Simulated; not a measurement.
Isoelectronic series with 12 electrons, all held in the configuration [Ne] 3s2, which need not be the ground one along the series. Method: Dirac Kohn-Sham, PBE, spin-unpolarised, spherical densities, finite nucleus; Fermi nuclear charge, rms radius of each element as measured or else 0.836 A^(1/3) + 0.57 fm; computed with a radial shooting solver on a logarithmic mesh with Libxc functionals. Total energies (hartree) and orbital eigenvalues (eV):

| ion | E (hartree) | 3s1/2 | 2p3/2 |
|---|---|---|---|
| Mg | -200.27986 | -4.7054 | -46.5123 |
| Ca8+ | -658.16393 | -178.7046 | -497.0650 |
| Ni16+ | -1393.52268 | -554.1923 | -1388.677 |
| Kr24+ | -2413.39167 | -1132.323 | -2718.494 |
| Ru32+ | -3728.29479 | -1920.038 | -4488.722 |
| Te40+ | -5352.65157 | -2927.546 | -6703.069 |
| Nd48+ | -7305.7177 | -4168.767 | -9366.462 |
| Er56+ | -9612.9134 | -5662.262 | -12485.00 |
| Os64+ | -12308.2163 | -7432.855 | -16065.93 |
| Po72+ | -15437.2486 | -9513.904 | -20117.67 |
| U80+ | -19062.1111 | -11950.76 | -24649.79 |
| Fm88+ | -23273.1648 | -14808.29 | -29672.78 |
| Hs96+ | -28199.6397 | -18178.51 | -35198.12 |
| Lv104+ | -34037.4465 | -22196.69 | -41238.06 |

Cost: 14 timed runs behind this took 0.05 to 0.08 s of wall time each (median 0.06 s), on one thread (processor not recorded).
